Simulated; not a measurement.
Program: an electronic-structure code. Geometries: PBE0-D4/def2-TZVP. ΔE: electronic, gas phase. CCSD(T)/CBS adds triple-zeta CCSD(T) − MP2 to the extrapolated MP2 energy (def2 sets, frozen cores). DFT in def2-TZVPP. B3LYP here is the variant with VWN-RPA as its local correlation; programs differ in this.

`FC1[SiH2]C[SiH2]1` → `FC1C[SiH2][SiH2]1`  (isomerisation)

```csv
level,ΔE (kJ/mol)
r2SCAN-D4,39.5
B3LYP-D4,38.7
B2PLYP,40.1
PBE,32.3
B3LYP,38.4
CCSD(T)/def2-TZVPP,36.9
MP2/def2-QZVPP,45.7
MP2/CBS(def2),46.6
```

**Question.** What does CCSD(T)/CBS give? (Best estimate.)

**Answer.** The calculation gave: +40.2 kJ/mol. The listed levels differ from it by -0.7, -1.5, -0.1, -7.9, -1.8, -3.3, 5.5, 6.4 kJ/mol.

Largest T1 diagnostic among the species: 0.013.

From PBE to PBE0 (25 % exact exchange), in def2-TZVPP and without D4, ΔE moves by +3.2 kJ/mol.

CCSD(T)/CBS has its own doubt, a few kJ/mol and more with outer-core shells, so smaller differences from it don't rank the levels.

Wall times of runs on species here (12 atoms): PBE0-D4/def2-TZVPP single point (2 runs), 2 to 3.3 s each; PBE0-D4/def2-TZVP vibrational analysis, 2.9 min. They ran on 4 threads of Intel Xeon 6975P-C (where recorded). Some hosts were shared with other jobs. The program was a development build.
